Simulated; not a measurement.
Total energies of trans-NiMe2(CO)2 (C₄H₆NiO₂) from the program at r2SCAN-D4/def2-TZVP, gas phase (1 Eh = 27.2114 eV = 2625.5 kJ/mol). The reference geometry is relaxed at PBE0-D4/def2-SVP.

```json
{"state": "charge 0 singlet", "geometry": "reference", "energy (Eh)": "-1814.79280"}
{"state": "charge 1 doublet", "geometry": "reference", "energy (Eh)": "-1814.46831"}
{"state": "charge 0 triplet", "geometry": "relaxed at PBE0-D4/def2-SVP", "energy (Eh)": "-1814.75080"}
{"state": "free Ni atom (triplet)", "geometry": "–", "energy (Eh)": "-1508.25535"}
{"state": "free C atom (triplet)", "geometry": "–", "energy (Eh)": "-37.83292"}
{"state": "free H atom (doublet)", "geometry": "–", "energy (Eh)": "-0.49993"}
{"state": "free O atom (triplet)", "geometry": "–", "energy (Eh)": "-75.05861"}
```

Q: Work out the vertical ionisation energy to the doublet.

A: E(charge 1 doublet) − E(charge 0 singlet) = -1814.46831 − (-1814.79280) = 0.32449 Eh = 8.83 eV. For comparison, −ε of the highest occupied level is 5.95 eV at this level, 2.88 eV less.

Q: Which of the charge 0 states is lowest, and how far above it are the others?

A: The singlet. triplet: -1814.75080 − (-1814.79280) = 0.04200 Eh = 110.3 kJ/mol.

Q: What is the binding energy per atom against free atoms?

A: Atoms: 1 × (-1508.25535) + 4 × (-37.83292) + 6 × (-0.49993) + 2 × (-75.05861) = -1812.70383 Eh. Binding: -1812.70383 − (-1814.79280) = 2.08897 Eh = 56.84 eV, or 4.37 eV for each of 13 atoms (no zero-point energy, no counterpoise term).

Run times: 3 timed runs behind this (r2SCAN-D4/def2-TZVP single point; inputs of 13 atoms) took 14 to 28 s of wall time each, on 4 threads of Arm Neoverse N1. Launch command: `dft run in.yaml --threads 4 --pin off --events-out ev --progress --plain --max-ram 4787MiB`. The hosts were shared with other jobs. The program was a development build.
